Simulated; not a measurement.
Reaction (substitution at a C–C bond): `CC1SB1F` + `O[Si]1(Cl)CO1` → `CO[Si]1(Cl)CO1` + `FB1CS1`

Gas-phase electronic energies from the program, PBE0-D4/def2-TZVP geometries. CBS: MP2 limit from def2 TZ/QZ plus the TZ coupled-cluster correction, frozen cores. Functionals use def2-TZVPP. One conformer a species, not always the lowest.

Is it downhill or uphill in electronic energy at CCSD(T)/CBS, and by how much? (Estimate.)

Computed: Uphill: ΔE = +0.66 eV.

What do these levels give: PBE-D4, r2SCAN-D4, ωB97X-V, B2PLYP, SCS-MP2/def2-QZVPP, MP2/CBS(def2)? (Best estimate.)

The calculation gave: PBE-D4 0.64, r2SCAN-D4 0.64, ωB97X-V 0.59, B2PLYP 0.62, SCS-MP2/def2-QZVPP 0.66, MP2/CBS(def2) 0.73 eV.

Largest T1 diagnostic among the species: 0.014.

In def2-TZVPP, CCSD(T) changes the Hartree–Fock value by +0.13 eV (the triples alone add +0.02 eV) and MP2 changes it by +0.20 eV.

Wall times of runs on species here: PBE0-D4/def2-TZVP vibrational analysis (3 runs), 62 s to 3.2 min each. They ran on 2 threads of Arm Neoverse V1 or Arm Neoverse V2. Shared hosts; development build.
